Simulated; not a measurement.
A set of 12 reactions (ligand exchange), with CCSD(T)/CBS values in kJ/mol:

```json
{"reaction": "`C=C[CH2][AlH][CH3]` + H–F → `C=C[CH2][AlH][F]` + CH₄", "ΔE": "-191.2"}
{"reaction": "`[NH2][GeH2][CH]=[Se]` + `N[SiH](O)Cl` → `[NH2][GeH2][O][SiH](N)Cl` + `C=[Se]`", "ΔE": "-62.9"}
{"reaction": "`C/C=N\\[SiH2]C` + `[SH][GaH2]` → `C[SiH2][S][GaH2]` + `CC=N`", "ΔE": "-32.5"}
{"reaction": "`O[SiH](S)CF` + PH₃ → `O[SiH](P)S` + `CF`", "ΔE": "-37.7"}
{"reaction": "`CC(C)B(O)O` + `C=CCO` → `C=CCOB(O)O` + `CCC`", "ΔE": "-124.1"}
{"reaction": "`CC#[C][Zn][Cl]` + HCl → `[Cl][Zn][Cl]` + `C#CC`", "ΔE": "-82.4"}
{"reaction": "`BO[SiH2][SiH2]O` + H–F → `BO[SiH2]F` + `O[SiH3]`", "ΔE": "-161.9"}
{"reaction": "`B/N=C(/C)Cl` + `C[SiH](O)Br` → `BO[SiH](C)Br` + `CC(=N)Cl`", "ΔE": "-29.8"}
{"reaction": "`C[N]([GeH3])c1ccccc1` + `[NH2][GeH3]` → `[GeH3][NH][GeH3]` + `CNc1ccccc1`", "ΔE": "-4.4"}
{"reaction": "`[AlH2][C]#C[O][SbH2]` + `[F][Al]([F])[SH]` → `[F][Al]([F])[S][AlH2]` + `C#C[O][SbH2]`", "ΔE": "-67.8"}
{"reaction": "`F[SiH2]N[SiH2]F` + `CO[SiH](F)S` → `CO[SiH](F)S[SiH2]F` + `N[SiH2]F`", "ΔE": "2.8"}
{"reaction": "`O=C[CH](Cl)[GeH3]` + `NBS` → `NB[S][GeH3]` + `O=CCCl`", "ΔE": "-58.4"}
```

Program: an electronic-structure code. Geometries: PBE0-D4/def2-TZVP. ΔE: electronic, gas phase. CCSD(T)/CBS adds triple-zeta CCSD(T) − MP2 to the extrapolated MP2 energy (def2 sets, frozen cores). This one scheme is used for every species. Double bonds are as drawn, so ΔE can hold a change between cis and trans. DFT in def2-TZVPP. B3LYP here is the variant with VWN-RPA as its local correlation; programs differ in this. def2 core potentials past Kr. For Br, Ga, Ge, Sb, Se outer-core shells are correlated without core-valence functions, which leaves a few kJ/mol of doubt a bond. Scalar relativity is left out up to krypton. One conformer a species, not always the lowest. Close contacts that the SMILES don't draw, and that count in the energies: Al···F 1.99 Å in `[F][Al]([F])[S][AlH2]`.

Question: Give the mean, mean absolute and largest difference (level minus CCSD(T)/CBS, kJ/mol) for: PBE-D4, PBE0-D4, ωB97X-V, ωB97M-V, PBE, B3LYP, MP2/def2-TZVPP, SCS-MP2/def2-TZVPP, CCSD/def2-TZVPP, HF/def2-QZVPP, SCS-MP2/def2-QZVPP, HF/CBS(def2), MP2/CBS(def2), CCSD/CBS(def2). (Best estimate.)

Answer: the program gave:
```csv
level,mean,mean absolute,largest
PBE-D4,6.2,8.8,25.0
PBE0-D4,2.8,6.2,17.9
ωB97X-V,-0.2,2.9,6.4
ωB97M-V,0.1,3.5,7.3
PBE,5.6,8.5,20.5
B3LYP,0.5,8.3,14.7
MP2/def2-TZVPP,1.8,3.3,19.6
SCS-MP2/def2-TZVPP,0.0,5.7,15.9
CCSD/def2-TZVPP,0.5,5.0,12.1
HF/def2-QZVPP,-11.2,19.2,-35.7
SCS-MP2/def2-QZVPP,-1.5,4.0,-13.3
HF/CBS(def2),-11.3,19.4,-36.1
MP2/CBS(def2),-0.2,2.7,-6.0
CCSD/CBS(def2),-1.5,2.6,-4.9
```

The largest T1 diagnostic in the set is 0.015, for `[AlH2][C]#C[O][SbH2]` (customary mark 0.02).

CCSD(T)/CBS is a level of theory with its own doubt, and the functionals carry their triple-zeta basis error, so these figures describe this set and don't rank the functionals.

Wall-clock times of runs on species here (2 to 20 atoms): PBE-D4/def2-TZVPP single point (47 runs), 0.2 to 6.5 s each on 2 to 4 threads, plus one NVIDIA H100 GPU for 6 of the runs; B97M-V/def2-TZVPP single point (41 runs), 0.45 to 15 s each on 2 to 4 threads, plus one NVIDIA H100 GPU for 2 of the runs; wB97M-V/def2-TZVPP single point (47 runs), 0.55 to 20 s each on 2 to 4 threads, plus one NVIDIA H100 GPU for 6 of the runs; CCSD(T)/def2-QZVPP single point (6 runs), 0.75 to 33 s each on 2 to 4 threads; PBE0-D4/def2-TZVP relaxation (47 runs), 0.65 s to 2.2 min each on 2 to 4 threads, plus one NVIDIA H100 GPU for 7 of the runs; PBE0-D4/def2-TZVP vibrational analysis (39 runs), 1.2 s to 3.8 min each on 2 to 4 threads, plus one NVIDIA H100 GPU for one of the runs. They ran on various AMD EPYC, Arm Neoverse and Intel Xeon processors (where recorded). Some hosts and some GPUs were shared with other jobs. The program was a development build.
